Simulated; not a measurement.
# Isomers

Structures of C3H3B, closed shell, relaxed at PBE0-D4/def2-TZVP (vibrations not checked; lower isomers may exist, and structures with a doubtful reference or unclear bonds are left out). Computed with an electronic-structure code (basis: def2-TZVPP); correlated methods freeze the cores. B3LYP uses VWN-RPA correlation.

Rank them by CCSD(T) energy, lowest first, and give each one's height above the lowest. Links in brackets join atoms within 1.22 times the sum of their covalent radii (1.1 for two metals). (An estimate is asked for; the value comes from the calculation.)
A.
C₃H₃B ([CH][C][B][CH2])
```
7
angstrom
B 0.3790 0.0341 -0.0419
C -1.0704 -0.0955 0.1182
C -2.2677 -0.2028 0.2505
C 1.7464 0.1564 -0.1929
H -3.3231 -0.2975 0.3671
H 2.2376 0.0531 -1.1554
H 2.4085 0.3621 0.6422
```
B.
C₃H₃B ([CH]1[B]2[CH][CH]12)
```
7
angstrom
B 0.5249 0.6837 -0.7070
C -0.8628 0.7858 -0.6049
C -0.1799 -0.2904 0.3442
C 1.1643 -0.3031 0.2336
H -1.7899 0.5833 -1.1068
H -0.8479 -0.8182 1.0168
H 1.9913 -0.6412 0.8241
```
C.
C₃H₃B ([CH]1[B]2[CH2][C]12)
```
7
angstrom
B -0.0280 0.1871 0.9713
C 0.8893 -0.9351 0.9396
C 0.2213 -0.9274 -0.2213
C -0.7780 0.1759 -0.3612
H 1.6525 -1.5401 1.3939
H -1.8175 -0.1382 -0.3921
H -0.5463 0.9213 -1.1166
```
D.
C₃H₃B ([BH][CH][C][CH])
```
7
angstrom
B -1.1499 1.2346 -0.3981
C -0.6658 0.0141 -0.8472
C 0.4423 -0.6780 -0.3162
C 1.3885 -1.2709 0.1360
H -1.5881 2.2654 -0.0466
H -1.1915 -0.4465 -1.6869
H 2.2234 -1.7968 0.5329
```

The calculation gives: A (0.000 eV), C (0.377 eV), D (0.741 eV), B (1.880 eV). Heights count from the lowest.

Do PBE-D4, r2SCAN-D4, PBE0-D4, B3LYP-D4, wB97M-V, HF, MP2 give the same order? (A judgement: the text doesn't fix the answer.)

Computed: Lowest first: HF A < D < C < B. The others agree with CCSD(T).

The T1 diagnostic stays at or below 0.020. The restricted Hartree–Fock reference is unstable towards an unrestricted one at one or more of these structures.

For scale, one of the runs: CCSD(T)/def2-TZVPP, 166 basis functions, launched by `dft run in.yaml --threads 2 --pin off --events-out ev --progress --plain --max-ram 4352MiB`. Time: 28 s of wall clock on 2 CPU threads of an Arm Neoverse V1; the host was shared. Peak host memory: 1.4 GiB.
